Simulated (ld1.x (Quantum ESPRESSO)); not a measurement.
## Pseudopotential generation for plutonium: ultrasoft, LDA (PZ), fully relativistic.

Pu (Z = 94), ultrasoft, made with ld1.x (Quantum ESPRESSO) 7.5 (LDA (PZ), fully relativistic). Core [Xe] 4f14 5d10, reference 5f6 6s2 6p6 6d0 7s0 7p0 (charge +2). Waves: 6s (bound): rcut 2.05, rcutus 2.20 bohr; 7s (bound, empty): rcut 2.05, rcutus 2.20 bohr; 6p (bound): rcut 2.35, rcutus 2.65 bohr; 7p (bound, empty): rcut 2.35, rcutus 2.65 bohr; 6d (bound, empty): rcut 2.90, rcutus 4.00 bohr; 6d channel at -0.45 Ry: rcut 2.90, rcutus 4.00 bohr; 5f (bound): rcut 0.90, rcutus 1.15 bohr; 5f channel at 2.85 Ry: rcut 0.90, rcutus 1.15 bohr. Local part: all-electron potential smoothed inside 1.25 bohr (lloc = -2). Core correction: none. Augmentation charge: built from norm-conserving waves at rcut, not smoothed further.

Open shells are filled in proportion to 2j + 1 (rel_dist='average').

Is the overlap operator S = 1 + Σ q|β⟩⟨β| positive definite (Bessel basis up to 400 Ry)?

No: its lowest eigenvalue is -1.863, in the d3/2 channel, so the generalised eigenproblem breaks down once the basis is large enough.

Its largest configuration-test error is -2421 meV (5f6 6s2 6p6 6d0 7s2 7p0), which is poor. Test run stopped at test 2 of 7 (negative rho).

An occupied level of the Bessel-basis test differs from the generator's by 1.72 Ry, so cutoffs and ghosts were not judged. Its overlap operator is not positive definite in a basis up to 400 Ry (lowest eigenvalue p1/2 -0.29, p3/2 -0.22, d3/2 -1.86, d5/2 -1.25), so the file is unfit for use: the generalised eigenproblem breaks down once the basis is large enough, and its test numbers describe a broken file.

The run behind this took 5 s on one thread (processor not recorded).
